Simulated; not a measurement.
The numbers below are computed, except where a source is named.
Isoelectronic series with 39 electrons, each ion in its NIST ground configuration. Level of theory: scalar-relativistic Kohn-Sham, SCAN, spin-polarised, spherical densities, finite nucleus; open shells are filled with parallel spins first (spin-orbit coupling, left out, can overturn this in heavy ions); meta-GGA in the generalised Kohn-Sham scheme; Fermi nuclear charge, rms radius of each element as measured or else 0.836 A^(1/3) + 0.57 fm (a radial shooting solver on a logarithmic mesh with Libxc functionals). Total energies (hartree) and mean radii <r> (bohr):

| ion | configuration | E (hartree) | 4d up | 4p down | 4p up |
|---|---|---|---|---|---|
| Th51+ | [Kr] 4d3 | -24540.2382 | 0.3159 | 0.3184 | 0.3181 |
| Np54+ | [Kr] 4d3 | -26548.7610 | 0.3014 | 0.3039 | 0.3036 |
| Cm57+ | [Kr] 4d3 | -28663.4425 | 0.2882 | 0.2905 | 0.2903 |
| Es60+ | [Kr] 4d3 | -30890.7566 | 0.2760 | 0.2782 | 0.2780 |
| No63+ | [Kr] 4d3 | -33237.0157 | 0.2648 | 0.2667 | 0.2665 |
| Db66+ | [Kr] 4d3 | -35709.6897 | 0.2544 | 0.2560 | 0.2559 |
| Hs69+ | [Kr] 4d3 | -38318.6751 | 0.2448 | 0.2461 | 0.2459 |

Cost: 7 timed runs behind this took 0.14 to 0.15 s of wall time each (median 0.15 s), on one thread (processor not recorded).
